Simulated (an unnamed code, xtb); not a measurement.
One start relaxed at several levels (xtb for GFN2-xTB, else the unnamed code in def2-TZVP; the unnamed code runs restricted): [H8NSi3]+ (intended: bonds 8 H–Si, 3 N–Si), flat 2D drawing taken as the geometry.

```xyz
12

Si     1.8278    -0.3315    -0.5043
N      0.1412    -0.0255    -0.0391
Si    -0.7832     1.2590    -0.8451
Si    -0.6209    -1.0040     1.2321
H      2.5837    -1.3820     0.1550
H      2.4524     0.4707    -1.5463
H     -1.5396     2.3102    -1.5047
H     -1.9468     0.9394    -0.0199
H      0.3748     1.5771    -1.6663
H     -1.2457    -1.8064     2.2745
H     -1.8602    -0.2491     1.0703
H      0.6165    -1.7578     1.3937
```
Charge +1, spin multiplicity 1.

The start has about C2v symmetry, which a relaxation tends to keep; saddle points are then followed down their imaginary modes, and whether a run stops on one can hang on numerical noise. Bonds are judged by distance (1.2 times the sum of covalent radii, 1.32 for bridging hydrogen, 1.5 where pieces are held stiffly; atoms across a flat four-ring of two O, N, S or halogen bridges, and doubly bridged s-block atoms, are not joined).

```tsv
level	first stationary point	lowering from it (kcal/mol)	final structure	point group	N–Si bonds (Å)	Si–H bonds (Å)	lowest mode (cm⁻¹)	rough cost (core-s, shared machine)
GFN2-xTB	minimum	0.0	same bonds	C2	1.666 to 1.836	1.450 to 1.462	32	-
PBE	minimum	0.0	same bonds	C2v	1.652 to 1.832	1.481 to 1.488	54	400
PBE0	saddle of order 4, 1364i, 1210i, 107i, 96i cm⁻¹	140.2	same bonds	C2v	1.636 to 1.815	1.470 to 1.479	45	700
```

GFN2-xTB, PBE: The run left the plane of its flat start without a push: numerical noise or an electronic solution of lower symmetry broke it.
PBE0: Another start of this set ends 0.23 kcal/mol lower at this level (bonds 9 H–Si, 3 N–Si, 1 Si–Si; C1).  So large a drop along so stiff a mode may mean that the electronic configuration changes on the way.
